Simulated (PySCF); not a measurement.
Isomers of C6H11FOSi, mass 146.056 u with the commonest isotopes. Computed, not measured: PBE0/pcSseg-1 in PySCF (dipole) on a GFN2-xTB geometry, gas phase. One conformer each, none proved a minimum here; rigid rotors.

Task: Order these by rotational constant A, smallest first.
A. `[CH3:1]/[CH:2]=[C:3]1\[SiH2:4][C@@H:5]([O:6][CH3:7])[C@H:8]1[F:9]` with Si4–C5–O6–C7 179°, C2–C3–Si4–C5 159°, C3–Si4–C5–O6 -105°, Si4–C5–C8–F9 -136°, C2–C3–C8–C5 -158°
B. `[CH3:1][CH2:2][C@H:3]1[CH2:4][Si@:5]([F:6])([CH:7]=[O:8])[CH2:9]1` with C1–C2–C3–C4 69°, C4–Si5–C7–O8 -47°, C2–C3–C4–Si5 130°, C3–C4–Si5–F6 -120°, C4–Si5–C9–C3 7°, C2–C3–C9–Si5 -131°
C. `[CH3:1][O:2][SiH2:3]/[CH:4]=[CH:5]/[CH:6]=[C:7](\[CH3:8])[F:9]` with C1–O2–Si3–C4 180°, O2–Si3–C4–C5 0°, C4–C5–C6–C7 180°
D. `[CH2:1]=[CH:2][C:3](=[O:4])[Si@H:5]([F:6])[CH:7]([CH3:8])[CH3:9]` with C1–C2–C3–O4 4°, C2–C3–Si5–F6 -5°, C3–Si5–C7–C8 -68°
E. `[CH3:1][CH2:2]/[C:3]([F:4])=[C:5]1\[CH2:6][O:7][SiH2:8][CH2:9]1` with C1–C2–C3–F4 86°
F. `[CH3:1][C:2]([CH3:3])=[C:4]([CH:5]=[O:6])[CH2:7][SiH2:8][F:9]` with C2–C4–C5–O6 -170°, C2–C4–C7–Si8 97°, C4–C7–Si8–F9 -72°
G. `[F:1][SiH2:2][CH2:3][O:4][C:5]1=[CH:6][CH2:7][CH2:8][CH2:9]1` with F1–Si2–C3–O4 -179°, Si2–C3–O4–C5 180°, C3–O4–C5–C6 0°, C5–C6–C7–C8 13°, C6–C7–C8–C9 -21°, C7–C8–C9–C5 20°, O4–C5–C9–C8 168°

Result: F (1563 MHz), D (1876 MHz), A (2152 MHz), B (2470 MHz), E (2805 MHz), C (3073 MHz), G (4957 MHz).

Task: Order these by out-of-plane moment Σ m c² = (Ia + Ib − Ic)/2, largest first.
A. `[CH3:1][O:2][SiH2:3]/[CH:4]=[CH:5]/[CH:6]=[C:7](\[CH3:8])[F:9]` with C1–O2–Si3–C4 180°, O2–Si3–C4–C5 0°, C4–C5–C6–C7 180°
B. `[CH2:1]=[C:2]1[CH2:3][O:4][C@@H:5]([CH2:6][F:7])[CH2:8][SiH2:9]1` with O4–C5–C6–F7 -173°, C1–C2–C3–O4 129°, C2–C3–O4–C5 69°, C3–O4–C5–C6 164°, O4–C5–C8–Si9 58°
C. `[CH3:1][C:2]([CH3:3])=[C:4]([CH:5]=[O:6])[CH2:7][SiH2:8][F:9]` with C2–C4–C5–O6 -170°, C2–C4–C7–Si8 97°, C4–C7–Si8–F9 -72°
D. `[F:1][SiH2:2][CH2:3][O:4][C:5]1=[CH:6][CH2:7][CH2:8][CH2:9]1` with F1–Si2–C3–O4 -179°, Si2–C3–O4–C5 180°, C3–O4–C5–C6 0°, C5–C6–C7–C8 13°, C6–C7–C8–C9 -21°, C7–C8–C9–C5 20°, O4–C5–C9–C8 168°
E. `[CH3:1][CH2:2][C@H:3]1[CH2:4][Si@:5]([F:6])([CH:7]=[O:8])[CH2:9]1` with C1–C2–C3–C4 69°, C4–Si5–C7–O8 -47°, C2–C3–C4–Si5 130°, C3–C4–Si5–F6 -120°, C4–Si5–C9–C3 7°, C2–C3–C9–Si5 -131°
F. `[CH3:1][CH2:2]/[C:3]([F:4])=[C:5]1\[CH2:6][O:7][SiH2:8][CH2:9]1` with C1–C2–C3–F4 86°
G. `[CH2:1]=[CH:2][C:3](=[O:4])[Si@H:5]([F:6])[CH:7]([CH3:8])[CH3:9]` with C1–C2–C3–O4 4°, C2–C3–Si5–F6 -5°, C3–Si5–C7–C8 -68°
H. `[CH3:1]/[CH:2]=[C:3]1\[SiH2:4][C@@H:5]([O:6][CH3:7])[C@H:8]1[F:9]` with Si4–C5–O6–C7 179°, C2–C3–Si4–C5 159°, C3–Si4–C5–O6 -105°, Si4–C5–C8–F9 -136°, C2–C3–C8–C5 -158°

Result: G (83.09 u·Å²), E (60.49 u·Å²), C (51.22 u·Å²), H (50.38 u·Å²), F (25.34 u·Å²), B (20.68 u·Å²), D (10.44 u·Å²), A (6.00 u·Å²).

Task: Order these by rotational constant B, largest first.
A. `[F:1][SiH2:2][CH2:3][O:4][C:5]1=[CH:6][CH2:7][CH2:8][CH2:9]1` with F1–Si2–C3–O4 -179°, Si2–C3–O4–C5 180°, C3–O4–C5–C6 0°, C5–C6–C7–C8 13°, C6–C7–C8–C9 -21°, C7–C8–C9–C5 20°, O4–C5–C9–C8 168°
B. `[CH3:1][CH2:2][C@H:3]1[CH2:4][Si@:5]([F:6])([CH:7]=[O:8])[CH2:9]1` with C1–C2–C3–C4 69°, C4–Si5–C7–O8 -47°, C2–C3–C4–Si5 130°, C3–C4–Si5–F6 -120°, C4–Si5–C9–C3 7°, C2–C3–C9–Si5 -131°
C. `[CH3:1]/[CH:2]=[C:3]1\[SiH2:4][C@@H:5]([O:6][CH3:7])[C@H:8]1[F:9]` with Si4–C5–O6–C7 179°, C2–C3–Si4–C5 159°, C3–Si4–C5–O6 -105°, Si4–C5–C8–F9 -136°, C2–C3–C8–C5 -158°
D. `[CH2:1]=[CH:2][C:3](=[O:4])[Si@H:5]([F:6])[CH:7]([CH3:8])[CH3:9]` with C1–C2–C3–O4 4°, C2–C3–Si5–F6 -5°, C3–Si5–C7–C8 -68°
E. `[CH3:1][C:2]([CH3:3])=[C:4]([CH:5]=[O:6])[CH2:7][SiH2:8][F:9]` with C2–C4–C5–O6 -170°, C2–C4–C7–Si8 97°, C4–C7–Si8–F9 -72°
F. `[CH3:1][O:2][SiH2:3]/[CH:4]=[CH:5]/[CH:6]=[C:7](\[CH3:8])[F:9]` with C1–O2–Si3–C4 180°, O2–Si3–C4–C5 0°, C4–C5–C6–C7 180°
G. `[CH2:1]=[C:2]1[CH2:3][O:4][C@@H:5]([CH2:6][F:7])[CH2:8][SiH2:9]1` with O4–C5–C6–F7 -173°, C1–C2–C3–O4 129°, C2–C3–O4–C5 69°, C3–O4–C5–C6 164°, O4–C5–C8–Si9 58°
H. `[CH3:1][CH2:2]/[C:3]([F:4])=[C:5]1\[CH2:6][O:7][SiH2:8][CH2:9]1` with C1–C2–C3–F4 86°

Result: E (1102 MHz), C (962.8 MHz), D (926.8 MHz), G (837.3 MHz), H (794.1 MHz), B (733.4 MHz), A (503.0 MHz), F (475.5 MHz).

```csv
SMILES,point group,Ia (u·Å²),Ib (u·Å²),Ic (u·Å²),κ,μa (D),μb (D),μc (D)
C/C=C1\[SiH2][C@@H](OC)[C@H]1F,C1,234.80,524.92,658.96,-0.72,0.78,0.55,0.88
C=CC(=O)[Si@H](F)C(C)C,C1,269.33,545.27,648.44,-0.73,0.06,0.47,0.65
CC/C(F)=C1\CO[SiH2]C1,C1,180.18,636.44,765.94,-0.87,0.87,0.34,0.10
CC(C)=C(C=O)C[SiH2]F,C1,323.31,458.48,679.36,-0.13,2.33,1.96,0.84
CC[C@H]1C[Si@](F)(C=O)C1,C1,204.62,689.13,772.77,-0.91,1.62,0.57,0.13
C=C1CO[C@@H](CF)C[SiH2]1,C1,182.47,603.60,744.71,-0.85,1.55,0.36,0.10
F[SiH2]COC1=CCCC1,C1,101.96,1004.69,1085.77,-0.98,1.33,0.24,0.09
CO[SiH2]/C=C/C=C(\C)F,Cs,164.45,1062.95,1215.40,-0.96,1.41,1.63,0.00
```

Run times: 8 timed runs behind this (PBE0/pcSseg-1 NMR shielding; inputs of 20 atoms) needed 48 to 96 s of wall time each (median 78 s), on one thread of Arm Neoverse N1 or Arm Neoverse V1. The hosts were shared, so the times are rough.
